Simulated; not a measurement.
Values are calculated unless marked as measured or tabulated.
Lr+, configuration [Rn] 5f14 7s2. Code: a radial shooting solver on a logarithmic mesh with Libxc functionals. Model: Dirac Kohn-Sham, LDA (Slater exchange, Perdew-Wang correlation), spin-unpolarised, spherical densities, point nucleus.

Normalised radial functions P(r) = r R(r) (large component), r in bohr:

r           5d5/2    7s1/2    6d5/2
0.000919   0.0000   0.0322   0.0000
0.001078   0.0000   0.0350   0.0000
0.001255   0.0001   0.0377   0.0000
0.001473   0.0001   0.0405   0.0000
0.001729   0.0001   0.0433   0.0000
0.002013   0.0002   0.0459   0.0000
0.002362   0.0003   0.0483   0.0001
0.002772   0.0005   0.0503   0.0001
0.003253   0.0008   0.0516   0.0002
0.003787   0.0012   0.0521   0.0003
0.004444   0.0018   0.0514   0.0004
0.005215   0.0028   0.0493   0.0006
0.006071   0.0043   0.0456   0.0010
0.007124   0.0066   0.0396   0.0015
0.00836    0.0101   0.0311   0.0022
0.009811   0.0152   0.0200   0.0034
0.01142    0.0225   0.0070   0.0050
0.0134     0.0334  -0.0089   0.0075
0.01573    0.0492  -0.0264   0.0110
0.01831    0.0702  -0.0432   0.0156
0.02149    0.1005  -0.0593   0.0224
0.02522    0.1412  -0.0711   0.0314
0.02959    0.1939  -0.0757   0.0432
0.03445    0.2559  -0.0706   0.0570
0.04043    0.3323  -0.0532   0.0739
0.04744    0.4153  -0.0233   0.0923
0.05523    0.4914   0.0140   0.1091
0.06481    0.5534   0.0562   0.1226
0.07606    0.5757   0.0908   0.1271
0.08925    0.5339   0.1055   0.1172
0.1039     0.4158   0.0915   0.0902
0.1219     0.2015   0.0445   0.0417
0.1431    -0.0890  -0.0266  -0.0234
0.1666    -0.3917  -0.0958  -0.0903
0.1955    -0.6639  -0.1408  -0.1489
0.2294    -0.7990  -0.1308  -0.1745
0.2692    -0.7234  -0.0585  -0.1507
0.3134    -0.4356   0.0483  -0.0789
0.3678     0.0472   0.1552   0.0346
0.4316     0.5998   0.2029   0.1557
0.5024     1.0543   0.1615   0.2407
0.5896     1.3397   0.0332   0.2649
0.6919     1.3774  -0.1339   0.2070
0.812      1.2038  -0.2701   0.0766
0.9453     0.9280  -0.3174  -0.0887
1.109      0.6187  -0.2566  -0.2723
1.302      0.3605  -0.0956  -0.4353
1.515      0.1894   0.1126  -0.5521
1.778      0.0830   0.3389  -0.6255
2.087      0.0307   0.5237  -0.6473
2.449      0.0094   0.6330  -0.6230
2.851      0.0025   0.6548  -0.5657
3.346      0.0005   0.5982  -0.4793
3.926      0.0001   0.4833  -0.3776
4.571      0.0000   0.3506  -0.2783
5.364      0.0000   0.2185  -0.1833
6.295      0.0000   0.1167  -0.1075
7.387      0.0000   0.0525  -0.0552
8.6        0.0000   0.0205  -0.0254
10.09      0.0000   0.0062  -0.0095

5d5/2: eigenvalue -158.13 eV, 2 radial nodes at r = 0.137, 0.363 bohr, <r> = 0.715 bohr, 90 % of the charge inside 1.04 bohr. 7s1/2: eigenvalue -11.768 eV, 6 radial nodes at r = 0.0123, 0.0523, 0.135, 0.294, 0.609, 1.40 bohr, <r> = 3.15 bohr, 90 % of the charge inside 4.56 bohr. 6d5/2 (empty): eigenvalue -8.015 eV, 3 radial nodes at r = 0.136, 0.351, 0.874 bohr, <r> = 2.72 bohr, 90 % of the charge inside 4.25 bohr.

The run behind this needed 0.32 s (wall time) on one thread (processor not recorded).
